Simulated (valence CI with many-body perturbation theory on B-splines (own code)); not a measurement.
## Fl⁴⁰⁺: E2, M1 decay

Method: valence CI with perturbative core correlation (CI+MBPT): six valence electrons over a frozen Dirac-Fock core [Xe] 4f14, a basis of 7 s, 7 p, 8 d, 6 f, 4 g, 1 h functions for each j, with the one-electron correlation potential Σ1 (screened to all orders), the two-electron term Σ2, the three-electron term Σ3, Breit, model QED; selected single and double excitations, second order for the rest, scaled by the run's own slope (own B-spline code, finite nucleus).

The last digits are not significant, and no measured levels were compared; by estimate large intervals hold to a few tenths of a per cent, small ones and those within an open d or f shell to about a per cent. Among the levels kept, up to 560 cm⁻¹ of a level comes from second order outside the variational space, and about a tenth of that is noise between levels of different J, which matters for small intervals. The list stops below the first excitations out of the core. Only levels of the ground parity were solved; by the run's estimate the other parity begins above the list, which can be wrong where configurations are misplaced. The start configuration was taken from a lighter ion of the sequence.

Lines 1 to 50 of 110 in falling wavelength, among levels below 1096000 cm⁻¹, chosen from the decays that carry over 1 % of a level's rate. Wavelengths and rates use the calculated energies. Electric multipoles are in the length gauge with retardation, E1 and E2 with the static RPA response of the core. M1 uses the relativistic operator with retardation. Weak lines are less certain than strong ones. Lines between different terms over intervals too small for the method are left out, as are lines whose strength nearly cancels. The highest levels of a list are the least certain.

Levels are named by their leading jj configuration (3d3/2^4 stands for four electrons in 3d with j = 3/2), which in mixed levels can hold well under half, so a name can repeat and another be missing. Letters in brackets count levels of one name in rising energy.

```tsv
λ vac (nm)	Upper	Lower	Type	A (s⁻¹)	Branch %
507.5	(5d3/2^4 5d5/2^2) J=2	(5d3/2^4 5d5/2^2) J=4	E2	5.06e-03	100.0
193.7	(5d3/2^4 5d5/2^2) J=0	(5d3/2^4 5d5/2^2) J=2	E2	2.43e+00	100.0
191.1	(5d3/2^3 5d5/2^3) J=0	(5d3/2^3 5d5/2^3) J=1 [a]	M1	1.73e+03	12.9
168.2	(5d3/2^3 5d5/2^3) J=4 [b]	(5d3/2^3 5d5/2^3) J=5	M1	1.94e+02	1.1
120.9	(5d3/2^3 5d5/2^3) J=4 [b]	(5d3/2^3 5d5/2^3) J=4 [a]	M1	6.07e+02	3.5
116.1	(5d3/2^3 5d5/2^3) J=2 [b]	(5d3/2^3 5d5/2^3) J=3 [a]	M1	1.20e+03	1.7
37.75	(5d3/2^2 5d5/2^4) J=2 [a]	(5d3/2^3 5d5/2^3) J=1 [b]	M1	3.25e+04	1.8
36.93	(5d3/2^3 5d5/2^3) J=1 [a]	(5d3/2^4 5d5/2^2) J=0	M1	1.35e+05	13.1
36.88	(5d3/2^2 5d5/2^4) J=0 [a]	(5d3/2^3 5d5/2^3) J=1 [b]	M1	7.06e+04	3.5
35.99	(5d3/2^2 5d5/2^4) J=4 [a]	(5d3/2^3 5d5/2^3) J=4 [b]	M1	2.81e+04	2.0
35.60	(5d3/2^2 5d5/2^4) J=3 [a]	(5d3/2^3 5d5/2^3) J=3 [c]	M1	2.27e+04	1.7
35.55	(5d3/2^2 5d5/2^4) J=3 [a]	(5d3/2^3 5d5/2^3) J=2 [b]	M1	4.49e+04	3.3
34.37	(5d3/2^2 5d5/2^4) J=5	(5d3/2^3 5d5/2^3) J=4 [b]	M1	1.26e+05	15.0
33.53	(5d3/2^2 5d5/2^4) J=2 [a]	(5d3/2^3 5d5/2^3) J=3 [b]	M1	1.90e+04	1.1
32.76	(5d3/2^2 5d5/2^4) J=3 [b]	(5d3/2^3 5d5/2^3) J=2 [b]	M1	3.42e+04	3.7
32.75	(5d3/2^2 5d5/2^4) J=1	(5d3/2^3 5d5/2^3) J=2 [b]	M1	1.73e+05	15.1
32.66	(5d3/2^2 5d5/2^4) J=3 [b]	(5d3/2^3 5d5/2^3) J=4 [b]	M1	2.01e+05	21.5
32.28	(5d3/2^3 5d5/2^3) J=3 [a]	(5d3/2^4 5d5/2^2) J=2	M1	2.47e+05	27.8
32.15	(5d3/2^2 5d5/2^4) J=1	(5d3/2^3 5d5/2^3) J=1 [b]	M1	1.74e+05	15.1
31.74	(5d3/2 5d5/2^5) J=3	(5d3/2^2 5d5/2^4) J=4 [c]	M1	2.01e+05	11.6
31.64	(5d3/2^2 5d5/2^4) J=4 [a]	(5d3/2^3 5d5/2^3) J=3 [b]	M1	5.69e+04	4.1
31.63	(5d3/2^2 5d5/2^4) J=4 [b]	(5d3/2^3 5d5/2^3) J=3 [c]	M1	3.29e+04	4.8
31.50	(5d3/2^2 5d5/2^4) J=4 [b]	(5d3/2^3 5d5/2^3) J=4 [b]	M1	9.12e+03	1.3
31.43	(5d3/2^2 5d5/2^4) J=2 [b]	(5d3/2^3 5d5/2^3) J=2 [b]	M1	2.25e+04	2.9
31.22	(5d3/2^2 5d5/2^4) J=3 [a]	(5d3/2^3 5d5/2^3) J=3 [b]	M1	7.67e+04	5.7
31.04	(5d3/2 5d5/2^5) J=2	(5d3/2^2 5d5/2^4) J=2 [c]	M1	1.37e+05	7.5
31.02	(5d3/2^3 5d5/2^3) J=1 [a]	(5d3/2^4 5d5/2^2) J=2	M1	9.01e+05	86.9
30.88	(5d3/2^2 5d5/2^4) J=2 [b]	(5d3/2^3 5d5/2^3) J=1 [b]	M1	1.17e+04	1.5
30.77	(5d3/2^2 5d5/2^4) J=3 [a]	(5d3/2^3 5d5/2^3) J=2 [a]	M1	1.85e+05	13.8
30.63	(5d3/2^2 5d5/2^4) J=1	(5d3/2^3 5d5/2^3) J=0	M1	2.20e+05	19.2
30.51	(5d3/2 5d5/2^5) J=3	(5d3/2^2 5d5/2^4) J=2 [c]	M1	3.18e+05	18.3
30.35	(5d3/2^3 5d5/2^3) J=3 [a]	(5d3/2^4 5d5/2^2) J=4	M1	6.39e+05	72.0
30.12	(5d3/2^3 5d5/2^3) J=4 [a]	(5d3/2^4 5d5/2^2) J=4	M1	7.81e+05	99.9
30.06	(5d3/2^2 5d5/2^4) J=2 [a]	(5d3/2^3 5d5/2^3) J=1 [a]	M1	4.26e+05	23.5
29.64	(5d3/2^2 5d5/2^4) J=4 [a]	(5d3/2^3 5d5/2^3) J=5	M1	1.92e+05	13.7
29.54	(5d3/2^3 5d5/2^3) J=1 [b]	(5d3/2^4 5d5/2^2) J=0	M1	3.58e+05	92.9
29.50	(5d3/2^2 5d5/2^4) J=0 [a]	(5d3/2^3 5d5/2^3) J=1 [a]	M1	1.95e+06	96.4
29.05	(5d3/2^3 5d5/2^3) J=2 [b]	(5d3/2^4 5d5/2^2) J=0	E2	9.78e+02	1.4
29.04	(5d3/2^2 5d5/2^4) J=3 [b]	(5d3/2^3 5d5/2^3) J=3 [b]	M1	3.65e+05	39.1
28.96	(5d3/2^2 5d5/2^4) J=2 [a]	(5d3/2^3 5d5/2^3) J=3 [a]	M1	1.32e+06	73.1
28.78	(5d3/2^2 5d5/2^4) J=5	(5d3/2^3 5d5/2^3) J=6	M1	4.37e+05	52.1
28.66	(5d3/2^2 5d5/2^4) J=2 [c]	(5d3/2^3 5d5/2^3) J=3 [c]	M1	3.72e+05	30.8
28.65	(5d3/2^2 5d5/2^4) J=3 [b]	(5d3/2^3 5d5/2^3) J=2 [a]	M1	2.51e+05	26.9
28.64	(5d3/2^2 5d5/2^4) J=1	(5d3/2^3 5d5/2^3) J=2 [a]	M1	1.61e+05	14.0
28.63	(5d3/2^2 5d5/2^4) J=2 [c]	(5d3/2^3 5d5/2^3) J=2 [b]	M1	4.28e+05	35.4
28.54	(5d3/2^2 5d5/2^4) J=5	(5d3/2^3 5d5/2^3) J=5	M1	2.25e+05	26.8
28.40	(5d3/2^3 5d5/2^3) J=2 [a]	(5d3/2^4 5d5/2^2) J=2	M1	4.98e+05	99.5
28.31	(5d3/2 5d5/2^5) J=2	(5d3/2^2 5d5/2^4) J=2 [b]	M1	2.73e+05	15.1
28.20	(5d3/2 5d5/2^5) J=4	(5d3/2^2 5d5/2^4) J=3 [b]	M1	2.99e+05	16.1
28.17	(5d3/2^2 5d5/2^4) J=2 [c]	(5d3/2^3 5d5/2^3) J=1 [b]	M1	2.13e+05	17.6
```

Cost: the calculation behind this needed 39 min of wall time on one thread of Intel Xeon at 2.3 GHz. The host was shared with other jobs.
